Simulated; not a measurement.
cis-NiBr2(en)2 (C4H16Br2N4Ni), relaxed as a triplet with UKS r2SCAN-D4/def2-SVP, starting from the GFN2-xTB geometry. Force threshold 0.03 eV/Å.

Another isomer (triplet) lies 0.57 eV lower at PBE0-D4/def2-TZVP; other spin states weren't run for this one.

Start:

Cartesian coordinates in Å:
```
Br -0.585 -0.183 3.027
Br -1.890 2.318 0.765
C -0.570 -2.670 0.380
C -1.785 -2.168 -0.406
C 2.129 1.875 -0.123
C 1.133 2.181 -1.244
N 0.487 -1.662 0.318
N -2.191 -0.885 0.156
N 1.374 1.595 1.094
N 0.218 1.049 -1.390
Ni -0.477 0.412 0.734
H 0.982 -1.725 -0.568
H 1.157 -1.818 1.066
H -0.249 -3.646 -0.010
H -0.857 -2.791 1.428
H -1.506 -2.017 -1.454
H -2.586 -2.919 -0.365
H -2.618 -1.026 1.073
H -2.879 -0.416 -0.429
H 0.961 2.458 1.453
H 1.967 1.215 1.828
H 2.821 2.721 -0.005
H 2.712 0.986 -0.382
H 0.542 3.055 -0.959
H 1.673 2.411 -2.173
H 0.657 0.308 -1.930
H -0.620 1.344 -1.883
```

Task: Estimate the energy that the relaxation releases and the steps that it takes.

Result: 9.6 kcal/mol, in 7 steps; 34 s on 2 threads of AMD EPYC 7R13 on a shared host and a share (18 GiB) of an NVIDIA H100 80GB HBM3. The force fell under the threshold at step 5, but the optimiser went on and released 0.003 eV more. No frequencies were taken in this run, so the end may be a saddle point.

Task: Does the start keep its bonding and symmetry?

Result: By distances, no bond broke or formed. The bond that changes most is Br1–Ni11, from 2.37 to 2.57 Å (atoms count from 1). Point group C2 at the start, C2 at the end, both within 0.05 Å.

Task: Predict the relaxed structure.

Result: 
```xyz
27

Br   -0.4911   -0.4049    3.0669
Br   -1.8760    2.4466    0.5468
C    -0.4926   -2.5875    0.3340
C    -1.7024   -2.0530   -0.4244
C     2.0536    1.7503   -0.1117
C     1.0955    2.0678   -1.2544
N     0.5804   -1.5764    0.3607
N    -2.0945   -0.7823    0.1793
N     1.2628    1.4993    1.0901
N     0.1015    0.9884   -1.4014
Ni   -0.4037    0.3481    0.6161
H     1.2496   -1.7232   -0.3976
H     1.0742   -1.6360    1.2568
H    -0.1617   -3.5504   -0.0938
H    -0.7845   -2.7604    1.3828
H    -1.4379   -1.8653   -1.4812
H    -2.5068   -2.8133   -0.4234
H    -2.4687   -0.9069    1.1260
H    -2.7832   -0.2531   -0.3577
H     0.7966    2.3485    1.4266
H     1.7918    1.1076    1.8708
H     2.7841    2.5743    0.0000
H     2.6315    0.8363   -0.3411
H     0.5310    2.9786   -0.9959
H     1.6550    2.2630   -2.1863
H     0.3919    0.3080   -2.1064
H    -0.7961    1.3958   -1.6818
```
Bond lengths: 4 × C–N 1.46 to 1.47 Å; 4 × N–Ni 2.08 to 2.18 Å; 2 × C–C 1.52 Å; 2 × Br–Ni 2.56 to 2.57 Å; 8 × H–N 1.02 to 1.03 Å; 8 × C–H 1.10 to 1.11 Å.
